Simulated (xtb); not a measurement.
xtb input (GFN2-xTB):

```bash
xtb mol.xyz --gfn 2 --ohess tight --chrg 1 --uhf 0
```
mol.xyz:
```
2

C      0.02995162    -0.04444638    -0.55164848
F     -0.01565062     0.00815259     0.58181438
```

Output:

```
-----------------------------------------------------------
     |                   =====================                   |
     |                           x T B                           |
     |                   =====================                   |
     |                         S. Grimme                         |
     |          Mulliken Center for Theoretical Chemistry        |
     |                    University of Bonn                     |
      -----------------------------------------------------------

   xtb is free software: you can redistribute it and/or modify it under
   the terms of the GNU Lesser General Public License as published by
   the Free Software Foundation, either version 3 of the License, or
   (at your option) any later version.

   xtb is distributed in the hope that it will be useful,
   but WITHOUT ANY WARRANTY; without even the implied warranty of
   MERCHANTABILITY or FITNESS FOR A PARTICULAR PURPOSE.  See the
   GNU Lesser General Public License for more details.

   Cite this work as:
   * C. Bannwarth, E. Caldeweyher, S. Ehlert, A. Hansen, P. Pracht,
     J. Seibert, S. Spicher, S. Grimme, WIREs Comput. Mol. Sci., 2020, 11,
     e01493. DOI: 10.1002/wcms.1493

   for GFN2-xTB:
   * C. Bannwarth, S. Ehlert and S. Grimme., J. Chem. Theory Comput., 2019,
     15, 1652-1671. DOI: 10.1021/acs.jctc.8b01176
   for GFN1-xTB:
   * S. Grimme, C. Bannwarth, P. Shushkov, J. Chem. Theory Comput., 2017,
     13, 1989-2009. DOI: 10.1021/acs.jctc.7b00118
   for GFN0-xTB:
   * P. Pracht, E. Caldeweyher, S. Ehlert, S. Grimme, ChemRxiv, 2019, preprint.
     DOI: 10.26434/chemrxiv.8326202.v1
   for GFN-FF:
   * S. Spicher and S. Grimme, Angew. Chem. Int. Ed., 2020, 59, 15665-15673.
     DOI: 10.1002/anie.202004239

   for ALPB and GBSA implicit solvation:
   * S. Ehlert, M. Stahn, S. Spicher, S. Grimme, J. Chem. Theory Comput.,
     2021, 17, 4250-4261. DOI: 10.1021/acs.jctc.1c00471

   for ddCOSMO and CPCM-X implicit solvation:
   * M. Stahn, S. Ehlert, S. Grimme, J. Phys. Chem. A,
     2023, XX, XXXX-XXXX. DOI: 10.1021/acs.jpca.3c04382

   for DFT-D4:
   * E. Caldeweyher, C. Bannwarth and S. Grimme, J. Chem. Phys., 2017,
     147, 034112. DOI: 10.1063/1.4993215
   * E. Caldeweyher, S. Ehlert, A. Hansen, H. Neugebauer, S. Spicher,
     C. Bannwarth and S. Grimme, J. Chem. Phys., 2019, 150, 154122.
     DOI: 10.1063/1.5090222
   * E. Caldeweyher, J.-M. Mewes, S. Ehlert and S. Grimme, Phys. Chem. Chem. Phys.
     2020, 22, 8499-8512. DOI: 10.1039/D0CP00502A

   for sTDA-xTB:
   * S. Grimme and C. Bannwarth, J. Chem. Phys., 2016, 145, 054103.
     DOI: 10.1063/1.4959605

   in the mass-spec context:
   * V. Asgeirsson, C. Bauer and S. Grimme, Chem. Sci., 2017, 8, 4879.
[...]
Topologies differ in total number of bonds
Writing topology from bond orders to xtbtopo.mol

molecular dipole:
                 x           y           z       tot (Debye)
 q only:        0.010      -0.030       0.126
   full:       -0.007      -0.011       0.535       1.360
molecular quadrupole (traceless):
                xx          xy          yy          xz          yz          zz
 q only:       -0.575      -0.004      -0.572      -0.067       0.073       1.147
  q+dip:       -0.102       0.000      -0.102      -0.001      -0.014       0.204
   full:        0.673       0.005       0.672       0.093      -0.122      -1.345

           -------------------------------------------------
          |                Geometry Summary                 |
           -------------------------------------------------

      molecular mass/u    :       31.0091391
   center of mass at/Å    :        0.0020214      -0.0122300       0.1425809
  moments of inertia/u·Å² :        0.4366088E-17   0.9458312E+01   0.9458312E+01
rotational constants/cm⁻¹ :        0.3861039E+19   0.1782309E+01   0.1782309E+01

 * 1 selected distances

     #   Z          #   Z                                           value/Å
     0   0          0   0                                         0.0000000 (max)
Molecule has the following symmetry elements: (Cinf) (sigma)
It seems to be the Cinfv point group

 * 0 distinct bonds (by element types)

   Z      Z             #   av. dist./Å        max./Å        min./Å

           -------------------------------------------------
          |               Frequency Printout                |
           -------------------------------------------------
 vibrational frequencies (cm⁻¹)
eigval :        0.00     0.00     0.00     0.00     0.00  2018.89
 reduced masses (amu)
   1: 16.29   2: 16.29   3: 16.29   4: 14.72   5: 14.72   6: 14.72
 IR intensities (km·mol⁻¹)
   1: 31.44   2: 31.44   3: 31.44   4:  2.04   5:  2.04   6: 43.46
 Raman intensities (Ä⁴*amu⁻¹)
   1:  0.00   2:  0.00   3:  0.00   4:  0.00   5:  0.00   6:  0.00
 output can be read by thermo (or use thermo option).
 writing <g98.out> molden fake output.
 recommended (thermochemical) frequency scaling factor: 1.0
           -------------------------------------------------
          |             Thermodynamic Functions             |
           -------------------------------------------------

cin symmetry found (for desy threshold:  0.10E+00) used in thermo

          ...................................................
          :                      SETUP                      :
          :.................................................:
          :  # frequencies                           1      :
          :  # imaginary freq.                       0      :
          :  linear?                              true      :
          :  only rotor calc.                    false      :
          :  symmetry                              cin      :
          :  rotational number                       1      :
          :  scaling factor                  1.0000000      :
          :  rotor cutoff                   50.0000000 cm⁻¹ :
          :  imag. cutoff                  -20.0000000 cm⁻¹ :
          :.................................................:

    mode    ω/cm⁻¹     T·S(HO)/kcal·mol⁻¹    T·S(FR)/kcal·mol⁻¹   T·S(vib)
   ------------------------------------------------------------------------
   ------------------------------------------------------------------------

   temp. (K)  partition function   enthalpy   heat capacity  entropy
                                   cal/mol     cal/K/mol   cal/K/mol   J/K/mol
 298.15  VIB   1.00                    0.339      0.011      0.001
         ROT   116.                  592.502      1.987     11.438
         INT   116.                  592.841      1.998     11.440
         TR   0.167E+27             1481.254      4.968     36.211
         TOT                        2074.0945     6.9665    47.6511   199.3722

       T/K    H(0)-H(T)+PV         H(T)/Eh          T*S/Eh         G(T)/Eh
   ------------------------------------------------------------------------
    298.15    0.330528E-02    0.790466E-02    0.226406E-01   -0.147359E-01
   ------------------------------------------------------------------------

         :::::::::::::::::::::::::::::::::::::::::::::::::::::
         ::                  THERMODYNAMIC                  ::
         :::::::::::::::::::::::::::::::::::::::::::::::::::::
         :: total free energy          -6.068178532164 Eh   ::
         ::.................................................::
         :: total energy               -6.053442612615 Eh   ::
         :: zero point energy           0.004599380737 Eh   ::
         :: G(RRHO) w/o ZPVE           -0.019335300287 Eh   ::
         :: G(RRHO) contrib.           -0.014735919550 Eh   ::
         :::::::::::::::::::::::::::::::::::::::::::::::::::::

optimized geometry written to: xtbopt.xyz

           -------------------------------------------------
          | TOTAL ENERGY               -6.053442612615 Eh   |
          | TOTAL ENTHALPY             -6.045537951851 Eh   |
          | TOTAL FREE ENERGY          -6.068178532164 Eh   |
          | GRADIENT NORM               0.000054102215 Eh/α |
          | HOMO-LUMO GAP               3.524886224586 eV   |
           -------------------------------------------------

------------------------------------------------------------------------
Note: The following floating-point exceptions are signalling: IEEE_DENORMAL
normal termination of xtb
------------------------------------------------------------------------
 total:
 SCF:
 ANC optimizer:
 analytical hessian:
```
